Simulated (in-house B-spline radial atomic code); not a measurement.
Whole-atom quantities along the 24-electron series, configuration 1s2 2s2 2p6 3s2 3p6 3d3/2(4) 3d5/2(2). Breit and QED terms are first order and not part of the total energy; the density at the nucleus is averaged over the nuclear charge. Computed with an all-electron radial atomic-structure program (B-spline basis): Dirac-Hartree-Fock, jj configuration that fills j = l - 1/2 first, finite nuclei.

For ions that NIST doesn't list, the configuration is carried over from the isoelectronic series.

```
  ion    Z  E/Z² (Eh)  Σ<r²> (bohr²)  n(0)/Z³ (bohr⁻³)  Lamb diamagnetic shielding (ppm)  repulsion over attraction  Breit energy (eV)  vacuum polarisation (eV)
Ds86+  110    -2.9849         0.2078            18.008                           15001.9                   0.037216            1712.28                   -681.46
Rg87+  111    -3.0006        0.20265            19.147                           15315.4                   0.036649            1773.53                    -728.4
Cn88+  112    -3.0166        0.19765            20.313                           15638.8                   0.036087            1836.87                    -778.5
Fl90+  114          ?              ?                 ?                                 ?                          ?                  ?                         ?
Mc91+  115          ?              ?                 ?                                 ?                          ?                  ?                         ?
Lv92+  116    -3.0852        0.17903            26.011                           17055.9                   0.033858            2114.11                  -1020.71
Ts93+  117    -3.1036         0.1747            27.748                           17445.3                   0.033304            2190.06                   -1093.7
Og94+  118    -3.1225        0.17049            29.622                           17850.6                   0.032752            2268.94                   -1172.5
```

**Question.** Fill in the row of Fl90+.

**Answer.** E/Z² (Eh): -3.05; Σ<r²> (bohr²): 0.18807; n(0)/Z³ (bohr⁻³): 22.931; Lamb diamagnetic shielding (ppm): 16321; repulsion over attraction: 0.034969; Breit energy (eV): 1970.46; vacuum polarisation (eV): -890.48.

**Question.** Fill in the row of Mc91+.

**Answer.** E/Z² (Eh): -3.0674; Σ<r²> (bohr²): 0.18349; n(0)/Z³ (bohr⁻³): 24.452; Lamb diamagnetic shielding (ppm): 16682.2; repulsion over attraction: 0.034411; Breit energy (eV): 2041.02; vacuum polarisation (eV): -953.43.

**Question.** With what power of Z does the column «Σ<r²> (bohr²)» change over this range?

**Answer.** A fit of the logarithm of its size against log Z from Z = 110 to 118 has slope -2.82. Unscreened non-relativistic hydrogenic orbitals would give -2.

Timing: 8 timed runs behind this needed 0.22 to 0.36 s of wall time each (median 0.35 s), on one thread (processor not recorded).
